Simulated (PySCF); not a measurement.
Species: C₆H₆FOS (doublet state).
Atom-mapped SMILES: `[CH2:1]=[CH:2][C:3]1=[CH:4][S@@:5](=[O:6])[C@H:7]([F:8])[CH:9]1` (hydrogens: H10, H11 on C1; H12 on C2; H13 on C4; H14 on C7; H15 on C9)

Structure used (GFN2-xTB), in Å, numbered top down from 1:
```
atom  x, y, z in Å
C1     2.5481   -0.3195    0.7794
C2     1.8015    0.0097   -0.2658
C3     0.3447    0.1062   -0.2624
C4    -0.3737    0.2479   -1.4388
S5    -2.0951    0.6302   -1.1993
O6    -2.9106   -0.3619   -1.8934
C7    -1.8911    0.0391    0.6100
F8    -2.6150    0.8163    1.4698
C9    -0.4458    0.0701    0.8751
H10    2.1239   -0.5516    1.7410
H11    3.6202   -0.3731    0.7062
H12    2.2656    0.2198   -1.2198
H13    0.0511    0.2958   -2.4233
H14   -2.3449   -0.9612    0.6154
H15   -0.0831    0.1403    1.8837
```

The hyperfine couplings belong to this conformer and change with its torsions.

Method: PySCF 2.14.0, UKS B3LYP, pcH-1 on C F H O S, non-relativistic, mean-field spin-orbit, GIAO. Geometry: GFN2-xTB, one conformer, isolated molecule. Couplings are sensitive to structure, and on GFN2-xTB geometries they can be far from those on DFT ones. The frame is twisted about the C2–C3 bond at this geometry (dihedral H12–C2–C3–C4 = 10°); couplings at other torsion angles weren't computed. No stability test was run, so a lower SCF solution isn't excluded. ⟨S²⟩ is 0.780 where a pure state has 0.75.

Match the computed a_iso(13C) values +58.9, +53.8, -42.5, -24.5, +10.7, -7.4 MHz with the sites C1; C2; C3; C4; C7; C9.

```csv
site,a_iso (MHz),ρ(0) (bohr⁻³),position,distance from C9 (Å),spin population,largest |T| (MHz)
C1,-7.4,-0.0066,3 bonds from C9,3.02,-0.08,12.3
C2,+10.7,+0.0096,2 bonds from C4,2.52,+0.06,6.1
C3,-42.5,-0.0378,1 bond from C4,1.39,-0.22,24.9
C4,+58.9,+0.0523,a main spin site,2.32,+0.58,90.6
C7,-24.5,-0.0218,1 bond from C9,1.47,-0.04,4.1
C9,+53.8,+0.0480,largest spin population,0.00,+0.65,102.3
```

ρ(0) is the spin density at the nucleus and T the dipolar tensor; a_iso includes a spin–orbit part. Largest spin populations (Mulliken): C9 (+0.65), C4 (+0.58), C3 (-0.22) and C1 (-0.08). The angles at C9 add up to 359.8°, so it is planar; its axial dipolar tensor and the negative coupling of its proton fit spin in a p orbital normal to that plane. Main spin sites, with 60 % or more of the largest population: C4, C9; positions count bonds from the nearest.

The spin density at the nucleus, in bohr⁻³, is negative for C3 (-0.0378), C7 (-0.0218) and H15 (-0.0094), for instance. A restricted open-shell determinant has no negative spin density anywhere; here it arises because α and β orbitals differ (spin polarisation).

Run time: the PySCF run behind this (15 atoms in its input) needed 3.2 min (wall time) on one thread of Arm Neoverse N1, with a peak memory of 0.97 GiB. The host was shared with other jobs.
